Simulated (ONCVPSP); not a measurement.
## Cutoff test, No (Z = 102), ONCV

- Element: No (Z = 102)
- Generator: ONCVPSP 4.0.1
- Type: optimised norm-conserving Vanderbilt (ONCV)
- Functional: PW91
- Relativity: scalar-relativistic
- Frozen core: [Xe] 4f14 5d10
- Valence charge: 24
- Reference configuration: 5f14 6s2 6p6 7s2
- Partial waves: 6s+7s: rc 2.30 bohr, ncon 4, nbas 9, qcut 4.2 1/bohr, 2 projectors; 6p: rc 1.85 bohr, ncon 4, nbas 8, qcut 7.2 1/bohr, 2 projectors, debl 1.4 Ha; d scattering state at 0.22 Ha: rc 2.35 bohr, ncon 5, nbas 9, qcut 3.8 1/bohr, 2 projectors, debl 3.3 Ha; 5f: rc 1.25 bohr, ncon 5, nbas 10, qcut 14 1/bohr, 1 projector
- Local potential: polynomial inside 1.00 bohr (lpopt 2, dvloc0 3 Ha)
- Core correction: none

In the d channel the program set the typed energies aside and used 0.050, 3.350 Ha.

Q: For each optimised wave give the share of its norm inside rc, the residual kinetic energy above qcut (Ha) and the cutoffs (Ha) for errors of 10, 1, 0.1 and 0.01 mHa per electron.

A:

| wave | norm inside rc | residual KE | 10 mHa | 1 mHa | 0.1 mHa | 0.01 mHa |
| --- | --- | --- | --- | --- | --- | --- |
| 6s | 0.989 | 1.8e-05 | 3.9 | 5.1 | 6.3 | 20.3 |
| 7s | 0.113 | 1.3e-04 | 2.9 | 4.2 | 9.6 | 50.7 |
| 6p | 0.741 | 3.0e-06 | 13.5 | 18.3 | 21.7 | 24.4 |
| p projector 2 | 0.113 | 3.1e-06 | 11.8 | 17.7 | 21.6 | 24.5 |
| d projector 1 | 0.425 | 4.6e-04 | 4.8 | 6.7 | 9.9 | 22.7 |
| d projector 2 | 0.136 | 5.9e-03 | 6.9 | 8.5 | 23.1 | 58.4 |
| 5f | 0.735 | 4.8e-06 | 66.7 | 78.5 | 87.4 | 95.3 |

The occupied waves need 78 Ha and 87 Ha for 1 and 0.1 mHa. Note: no bound ghost flagged; GHOST(+) flagged for s at 35.4 eV, p at 201.7 eV. 1 of 4 tests not solved or not reliable.

The ONCVPSP run behind this took 6.9 s of wall time on one thread (processor not recorded).
